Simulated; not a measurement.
A set of 12 reactions (substitution), with CCSD(T)/CBS values in kJ/mol:

```csv
reaction,ΔE
`C#CB(C)C` + `[OH][GeH2][SiH3]` → `C#C[O][GeH2][SiH3]` + `CBC`,135.4
`N=CCC=N` + `OCF` → `N=COCF` + `CC=N`,16.5
`CC(=O)I` + `CC=N` → `C/C=N/C(C)=O` + HI,-10.5
`[AlH2][O]CS[SiH3]` + NH₃ → `NCS[SiH3]` + `[OH][AlH2]`,14.2
`N#C[SiH2][GaH2]` + `C=N` → `C=NC#N` + `[SiH3][GaH2]`,87.5
`NC[SiH2]O` + `[OH][InH2]` → `NC[O][InH2]` + `O[SiH3]`,54.6
`C=C(C)CS` + `FCS` → `CSCF` + `C=CCS`,19.8
`CCCC(C)CCC` + `[CH3][SnH]([OH])[F]` → `CC[O][SnH]([CH3])[F]` + `CCCC(C)C`,42.9
`C[CH2][AlH][OH]` + `CCC(=O)O` → `CCOC(=O)CC` + `[OH][AlH2]`,58.4
`OC(F)[SiH3]` + `BN` → `BNC(O)F` + SiH₄,-1.5
`C[SiH2]B(N)F` + `[CH3][Zn][TeH]` → `[CH3][Zn][Te]C` + `NB(F)[SiH3]`,41.3
`C[O][W](=[O])([F])=[S]` + `FB[SeH]` → `C[Se]BF` + `[O]=[W]([OH])([F])=[S]`,-37.9
```

Isolated molecules relaxed with PBE0-D4/def2-TZVP; ΔE leaves out vibrations. CBS: MP2 limit from def2 TZ/QZ plus the TZ coupled-cluster correction, frozen cores. This one scheme is used for every species. Functionals use def2-TZVPP. B3LYP here is the variant with VWN-RPA as its local correlation; programs differ in this. def2 core potentials past Kr. For Ga, Ge, I, In, Se, Sn, Te, W outer-core shells are correlated without core-valence functions, which leaves a few kJ/mol of doubt a bond. Scalar relativity is left out up to krypton. Each species was taken in one conformer, which may not be the lowest. Close contacts that the SMILES don't draw, and that count in the energies: S···Al 2.50 Å in `[AlH2][O]CS[SiH3]`.

Q: Give the mean, mean absolute and largest difference (level minus CCSD(T)/CBS, kJ/mol) for: PBE-D4, r2SCAN-D4, B3LYP-D4, ωB97X-V, ωB97M-V, PBE, r2SCAN, B3LYP, HF/def2-TZVPP, SCS-MP2/def2-TZVPP, CCSD/def2-TZVPP, MP2/def2-QZVPP, SCS-MP2/def2-QZVPP, HF/CBS(def2). (Best estimate.)

A: Computed: 
```
             level  mean  mean absolute  largest
            PBE-D4  -3.1            7.4    -26.7
         r2SCAN-D4  -2.8            6.6    -20.9
          B3LYP-D4  -3.9            5.8    -16.1
           ωB97X-V  -4.5            6.4    -15.4
           ωB97M-V  -1.9            3.8    -10.9
               PBE  -3.9            7.5    -27.5
            r2SCAN  -3.1            6.7    -21.2
             B3LYP  -5.3            7.0    -17.6
     HF/def2-TZVPP  -8.5           12.1    -28.4
SCS-MP2/def2-TZVPP  -1.5            2.3     -4.9
   CCSD/def2-TZVPP  -2.0            3.8    -11.3
    MP2/def2-QZVPP   1.5            2.6      5.3
SCS-MP2/def2-QZVPP  -0.4            1.7     -5.5
      HF/CBS(def2)  -8.4           12.0    -27.8
```

The largest T1 diagnostic in the set is 0.023, for `[O]=[W]([OH])([F])=[S]` (customary mark 0.02).

CCSD(T)/CBS is a level of theory with its own doubt, and the functionals carry their triple-zeta basis error, so these figures describe this set and don't rank the functionals.

Wall-clock times of runs on species here (2 to 26 atoms): PBE-D4/def2-TZVPP single point (46 runs), 0.4 to 8.5 s each on 2 to 6 threads, plus one NVIDIA H100 GPU for 4 of the runs; B3LYP-D4/def2-TZVPP single point (46 runs), 0.4 to 14 s each on 2 to 6 threads, plus one NVIDIA H100 GPU for 4 of the runs; B97M-V/def2-TZVPP single point (38 runs), 0.9 to 16 s each on 2 to 6 threads, plus one NVIDIA H100 GPU for one of the runs; CCSD(T)/def2-QZVPP single point (7 runs), 2.6 to 30 s each on 2 threads, plus one NVIDIA H100 GPU for one of the runs; PBE0-D4/def2-TZVP relaxation (46 runs), 2 s to 3.2 min each on 2 to 6 threads, plus one NVIDIA H100 GPU for 4 of the runs; PBE0-D4/def2-TZVP vibrational analysis (37 runs), 3.6 s to 4 min each on 2 to 4 threads. They ran on various AMD EPYC, Arm Neoverse and Intel Xeon processors (where recorded). Some hosts and some GPUs were shared with other jobs. The program was a development build.
